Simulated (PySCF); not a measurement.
Compound: C5H6FNSi.
SMILES: `CC#C[Si@@H](C#N)CF`

Computed with TDDFT B3LYP/def2-SVPD, vertical, gas phase, core orbitals frozen in the response in PySCF 2.14.0, density-fitted response routines. Isolated species at its GFN2-xTB geometry (one conformer only). GFN2-xTB frequencies show an imaginary mode (27i cm⁻¹), so this geometry is no minimum at that level. Torsions of this conformer, `[CH3:1][C:2]#[C:3][Si@@H:4]([C:5]#[N:6])[CH2:7][F:8]`: C3–Si4–C7–F8 68°.

Question: What does the calculation give for the low-lying excited states?

Answer: 

```json
{"state": "S1", "E (eV)": "5.75", "λ (nm)": "215.6", "f": "0.0026", "main configurations (H = HOMO, L = LUMO)": "H-1→L (38%), H→L (26%), H→L+1 (24%)"}
{"state": "S2", "E (eV)": "5.91", "λ (nm)": "209.7", "f": "0.0060", "main configurations (H = HOMO, L = LUMO)": "H-1→L (48%), H→L+1 (24%), H→L (11%)"}
{"state": "S3", "E (eV)": "5.95", "λ (nm)": "208.5", "f": "0.0064", "main configurations (H = HOMO, L = LUMO)": "H→L+1 (32%), H-1→L+1 (30%), H→L (24%)"}
{"state": "S4", "E (eV)": "6.58", "λ (nm)": "188.4", "f": "0.033", "main configurations (H = HOMO, L = LUMO)": "H→L+2 (56%), H→L (16%), H-1→L+1 (14%)"}
{"state": "S5", "E (eV)": "6.66", "λ (nm)": "186.3", "f": "0.043", "main configurations (H = HOMO, L = LUMO)": "H→L+2 (30%), H-1→L+2 (19%), H-1→L+1 (18%)"}
{"state": "S6", "E (eV)": "6.78", "λ (nm)": "182.9", "f": "0.031", "main configurations (H = HOMO, L = LUMO)": "H-1→L+2 (62%), H→L+3 (20%)"}
{"state": "S7", "E (eV)": "6.93", "λ (nm)": "178.9", "f": "0.0049", "main configurations (H = HOMO, L = LUMO)": "H-1→L+3 (67%), H-1→L+1 (8%)"}
{"state": "S8", "E (eV)": "7.06", "λ (nm)": "175.7", "f": "0.022", "main configurations (H = HOMO, L = LUMO)": "H-2→L+1 (49%), H-3→L (13%), H-2→L (12%)"}
```

Triplets, Tamm–Dancoff:

```csv
state,E (eV),λ (nm),"main configurations (H = HOMO, L = LUMO)"
T1,4.91,252.3,"H→L (33%), H-1→L+1 (26%), H-1→L (8%)"
T2,5.28,234.9,"H→L (36%), H-1→L+1 (35%)"
T3,5.29,234.2,"H→L+1 (37%), H-1→L (32%)"
```

The lowest singlet comes at 216 nm (555 kJ/mol) in the ultraviolet; it is very weak; its leading configuration is HOMO-1→LUMO (38%). The most intense listed level is S5 at 6.66 eV (186 nm, f = 0.043), 0.91 eV above S1. Löwdin shares by element: HOMO carbon 82% or more (atoms not listed hold the other 18%); LUMO carbon 29% or more, silicon 22%, nitrogen 16% (atoms not listed hold the other 33%). Of the 8 states listed, 4 reach f = 0.01 and none stays under 0.0005. The oscillator strengths of these states sum to 0.148; summed over the whole spectrum of an exact calculation they would give the number of electrons, 66 (Thomas–Reiche–Kuhn). The listed states span 1.31 eV, and the widest gap between neighbours is 0.63 eV (S3 to S4). Singlets were solved by full linear response, triplets in the Tamm–Dancoff approximation.

Hardware: Arm Neoverse N1, one thread, no GPU (shared host). Cost: 77 s of wall time (grids of density and orbitals included), 0.85 GiB resident at most.
